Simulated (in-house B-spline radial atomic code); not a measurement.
What moves the levels of At II (At+) ([Xe] 4f14 5d10 6s2 6p4)? Method: Dirac-Hartree-Fock, average of configuration, Fermi nucleus of rms radius 5.53912 fm. Calculated with a radial B-spline atomic code at the basis-set limit.

Baseline run (computed): total energy -22909.3759 hartree, 1s1/2 at -3542.395 hartree, 6p3/2 at -17.365 eV with <r> = 2.568 bohr.

Scaling the speed of light c (a factor of 100 is close to the non-relativistic limit):

```tsv
c/c0	ΔE (hartree)	6p3/2 level (eV)	6p3/2 <r> (bohr)
0.95	-228.06	-17.2414	2.571
0.98	-85.472	-17.3189	2.569
1.02	78.808	-17.4079	2.567
3	1492.2	-18.1417	2.558
100	1643.6	-18.2158	2.559
```

Changing the nucleus:

```
                                           nucleus  ΔE (eV)
         Gaussian nucleus of rms radius 5.53912 fm     -1.9
uniform spherical nucleus of rms radius 5.53912 fm    0.434
            Gaussian nucleus of rms radius 0.01 fm     -220
             Fermi nucleus of rms radius 5.4283 fm    -6.79
             Fermi nucleus of rms radius 5.6499 fm     6.86
```

A larger nucleus binds the electrons less, roughly as the density at the nucleus times the change of the nuclear <r²>. At equal rms radius the shape enters only through higher moments. A radius of 0.01 fm is nearly a point.

Problem. The nuclear charge is raised by 0.1. What does the Hellmann-Feynman theorem predict for the energy, and what is found?

Solution. dE/dZ ≈ -Σ<1/r>, which is -685.145 at the start and -686.476 at the end; their mean times 0.1 is -68.581 hartree, and the two runs differ by -68.573 hartree.

Run times: 12 timed runs behind this needed 0.85 to 3 s of wall time each (median 1.7 s), on one thread (processor not recorded).
